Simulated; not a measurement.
One composition, many first guesses: SiH(NMe2)3, drawn as CN(C)[SiH](N(C)C)N(C)C. Multiplicity 1 throughout.

Each start was first relaxed at a cheaper level, as named. Atoms are numbered as in the pre-relaxed start A:

```xyz
29

Si    -0.1480    -0.5815     0.0308
N     -1.0988     0.3009     1.1622
C     -2.2345     1.1034     0.7955
C     -1.1599    -0.1500     2.5280
N     -0.4415     0.0671    -1.5419
C     -1.6425    -0.2622    -2.2657
C      0.6313     0.4593    -2.4182
N      1.4851    -0.4227     0.5366
C      1.9959     0.6711     1.3176
C      2.5175    -1.2884     0.0409
H     -0.4236    -2.0366     0.0538
H     -2.3239     1.9538     1.4791
H     -3.1727     0.5337     0.8435
H     -2.0998     1.4778    -0.2137
H     -2.0362    -0.7862     2.7063
H     -0.2656    -0.7200     2.7591
H     -1.2212     0.7073     3.2059
H     -2.0020     0.6092    -2.8233
H     -1.4681    -1.0734    -2.9844
H     -2.4141    -0.5798    -1.5711
H      0.9045    -0.3456    -3.1136
H      1.5031     0.7204    -1.8280
H      0.3323     1.3302    -3.0105
H      2.5339     0.2951     2.1963
H      1.1706     1.2939     1.6466
H      2.6940     1.2861     0.7352
H      3.2090    -0.7536    -0.6234
H      3.1030    -1.7005     0.8709
H      2.0724    -2.1087    -0.5141
```
Charge 0, spin multiplicity 1.

The numbers are results of PBE/def2-SVP, restricted, not measurements.

```
                                                                                   start  first stationary point  final structure  point group; torsions N2-Si1-N5-C6, N2-Si1-N8-C9 (°)  ΔE (kcal/mol)
-  -------------------------------------------------------------------------------------  ----------------------  ---------------  ----------------------------------------------------  -------------
A                     reference geometry (rough xTB geometry); pre-relaxed with GFN2-xTB                 minimum       same bonds                                          C3; -74, -21            0.4
B  torsions set: N2-Si1-N5-C6 = 0 deg, N2-Si1-N8-C9 = 180 deg; pre-relaxed with GFN2-xTB                 minimum       same bonds                                           Cs; 54, 142            0.0
C  torsions set: N2-Si1-N5-C6 = 120 deg, N2-Si1-N8-C9 = 0 deg; pre-relaxed with GFN2-xTB                 minimum       same bonds                                          C3; 102, -22            0.4
```

ΔE is the electronic energy of the final structure above the lowest one found. Bonds are judged by distance (1.2 times the sum of covalent radii, 1.32 for bridging hydrogen, 1.5 where pieces are held stiffly; atoms across a flat four-ring of two O, N, S or halogen bridges, and doubly bridged s-block atoms, are not joined). These are local relaxations, not a global search.
